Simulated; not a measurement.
Species: Ac49+. Configuration: [Ar] 3d10 4s1.5 4p6 4d4 4f0.5 (fractional occupations, a model configuration).

Calculated with a radial shooting solver on a logarithmic mesh with Libxc functionals: scalar-relativistic Kohn-Sham, revPBE, spin-unpolarised, spherical densities, finite nucleus; Fermi nuclear charge, rms radius 5.6697 fm.

Energy parts (eV):
| part | energy |
|---|---|
| total | -652373.50 |
| kinetic | 763496.69 |
| electron-nucleus | -1539247.17 |
| Hartree | 132746.71 |
| exchange-correlation | -9369.72 |

Orbitals (lengths in bohr, moments of r in powers of bohr; <r^-3> diverges for s and p1/2; r(max) is where P^2 peaks):
orbital  occ.  eigenvalue (eV)    r(max)  <r^-3>      <r>
1s          2        -109466.8  0.008617       -  0.01433
2s          2        -22221.63   0.05079       -  0.06018
2p          6        -19067.09   0.04302   41350  0.05558
3s          2        -7317.084    0.1428       -   0.1537
3p          6        -6427.466    0.1445   10180   0.1566
3d         10        -5635.318    0.1177    1167   0.1418
4s        1.5        -3341.568    0.3054       -   0.3110
4p          6        -3016.839    0.3194    3337   0.3248
4d          4        -2703.077    0.3139   375.7   0.3229
4f        0.5        -2416.277    0.2585   94.01   0.2970
5s          0        -1900.122    0.5503       -   0.5355
5p          0        -1753.883    0.5790    1444   0.5608

The highest occupied level is 4f at -2416.3 eV. Summed over all electrons, <r^2> = 1.897 bohr^2, which gives a Langevin (diamagnetic) susceptibility term of -1.5 x 10^-6 cm^3/mol. The density falls to 0.001 e/bohr^3 at r = 0.89 bohr.

Cost: the calculation behind this took 0.15 s on one thread (processor not recorded).
